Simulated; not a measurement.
A geometry relaxed with PBE0-D3(BJ)/def2-TZVP, charge 0, multiplicity 1:

```xyz
4

C      1.8548    -0.1413     0.3950
N      0.7433     0.0382     0.0561
Ge    -0.8896     0.5624    -0.7034
H     -1.7084    -0.4593     0.2054
```

Question: Write the SMILES and the bond lengths and angles.

Answer: `[C-]#[N+][GeH]`
Bonds (Å): C1–N2 1.176, N2–Ge3 1.876, Ge3–H4 1.594. Bond angles (°): C1–N2–Ge3 169.2, N2–Ge3–H4 92.1.
